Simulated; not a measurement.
Results of a calculation; reference values are marked as such.
All-electron atom: Fl I in [Rn] 5f14 6d10 7p4 (a chosen configuration; the ground configuration is not known).

Level of theory: scalar-relativistic Kohn-Sham, r2SCAN, spin-polarised, spherical densities, finite nucleus; open shells are filled with parallel spins first (spin-orbit coupling, left out, can overturn this in heavy ions); meta-GGA in the generalised Kohn-Sham scheme; Fermi nuclear charge, rms radius 6.1 fm (estimated from 0.836 A^(1/3) + 0.57 fm) (a radial shooting solver on a logarithmic mesh with Libxc functionals).

Energy parts (eV):
part                       energy
total                 -1339788.73
kinetic                1802542.83
electron-nucleus      -3596254.53
Hartree                 473116.06
exchange-correlation    -19193.09

Orbitals (lengths in bohr, moments of r in powers of bohr; <r^-3> diverges for s and p1/2):
orbital,occ.,eigenvalue (eV),<r^-3>,<1/r>
1s up,1,-202031.4,-,196.4
1s down,1,-202031.3,-,196.4
2s up,1,-41555.48,-,46.36
2s down,1,-41555.48,-,46.36
2p up,3,-30797.05,126800,32.17
2p down,3,-30797.04,126800,32.17
3s up,1,-11213.03,-,16.42
3s down,1,-11213.02,-,16.42
3p up,3,-8345.248,33710,12.61
3p down,3,-8345.239,33710,12.61
3d up,5,-6665.917,2865,11.29
3d down,5,-6665.910,2865,11.29
4s up,1,-3246.986,-,7.154
4s down,1,-3246.970,-,7.154
4p up,3,-2318.594,9883,5.752
4p down,3,-2318.579,9883,5.752
4d up,5,-1677.620,795.0,5.127
4d down,5,-1677.603,795.0,5.127
4f up,7,-1092.500,186.1,4.754
4f down,7,-1092.484,186.1,4.754
5s up,1,-863.3002,-,3.376
5s down,1,-863.2577,-,3.376
5p up,3,-555.2839,2827,2.743
5p down,3,-555.2518,2827,2.743
5d up,5,-319.7159,203.5,2.350
5d down,5,-319.6772,203.5,2.350
5f up,7,-104.5069,35.86,1.926
5f down,7,-104.4512,35.86,1.926
6s up,1,-169.1470,-,1.558
6s down,1,-169.0444,-,1.557
6p up,3,-83.8195,592.5,1.194
6p down,3,-83.7906,591.6,1.193
6d up,5,-21.7297,27.05,0.8509
6d down,5,-21.4875,27.59,0.8593
7p up,3,-5.5882,52.86,0.3890
7p down,1,-3.9383,49.81,0.3763

The highest occupied level is 7p down at -3.938 eV. The electron density at the nucleus is 4.885e+07 e/bohr^3 (large components only).

Cost: the run behind this took 0.36 s on one thread (processor not recorded).
